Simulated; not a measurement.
Reactions of BH8NSi2 (`BN([SiH3])[SiH3]`).

Isolated molecules relaxed with PBE0-D4/def2-TZVP; ΔE leaves out vibrations. CCSD(T)/CBS is the MP2 limit (def2-TZVPP, def2-QZVPP) plus CCSD(T) − MP2 in def2-TZVPP, frozen cores. This one scheme is used for every species. Double bonds are as drawn, so ΔE can hold a change between cis and trans. DFT in def2-TZVPP. Elements past krypton have def2 core potentials. For Sn, Te outer-core shells are correlated without core-valence functions, which leaves a few kJ/mol of doubt a bond. One conformer a species, not always the lowest.

```csv
reaction,PBE0-D4 (kJ/mol)
`BN([SiH3])[SiH3]` + `OC1CC1` → `OC1([SiH3])CC1` + `BN[SiH3]`,43
`BN([SiH3])[SiH3]` + `CO[Si](C)(N)O` → `CO[Si](N)(O)[SiH3]` + `BN(C)[SiH3]`,114
`BN([SiH3])[SiH3]` + `[CH3][SnH2][CH2][AlH2]` → `B[CH2][SnH2][CH3]` + `[AlH2][N]([SiH3])[SiH3]`,-4
`BN([SiH3])[SiH3]` + `BN` → `BN[SiH3]` + `BN[SiH3]`,3
`BN([SiH3])[SiH3]` + `FB(Cl)CCl` → `FBN([SiH3])[SiH3]` + `ClBCCl`,-6
`BN([SiH3])[SiH3]` + `C[C@H]1C[Si@H]1Cl` → `B[C@H]1C[Si@H]1Cl` + `CN([SiH3])[SiH3]`,110
`BN([SiH3])[SiH3]` + `OC[TeH]` → `[SiH3]OC[TeH]` + `BN[SiH3]`,-42
`BN([SiH3])[SiH3]` + `N/C=C(\N)F` → `B/C=C(/N)F` + `NN([SiH3])[SiH3]`,170
`BN([SiH3])[SiH3]` + `O[SiH2]S` → `BO[SiH2]S` + `[SiH3]N[SiH3]`,-5
`BN([SiH3])[SiH3]` + `[OH][Al]([SH])[Cl]` → `[SiH3][O][Al]([SH])[Cl]` + `BN[SiH3]`,-64
```

Question: Give the CCSD(T)/CBS values in the same order. (An estimate is asked.)

Answer: The calculation gave: 48, 130, -5, 3, -7, 117, -45, 186, -7, -67 kJ/mol.

Largest T1 diagnostic: 0.013, for `B/C=C(/N)F`.

Wall-clock times of runs on species here (6 to 15 atoms): PBE0-D4/def2-TZVPP single point (27 runs), 0.65 to 8.1 s each on 2 to 4 threads, plus one NVIDIA H100 GPU for 2 of the runs; PBE0-D4/def2-TZVP vibrational analysis (19 runs), 9 s to 5.1 min each on 2 to 4 threads. They ran on various AMD EPYC, Arm Neoverse and Intel Xeon processors (where recorded). Some hosts and some GPUs were shared, and the program was a development build.
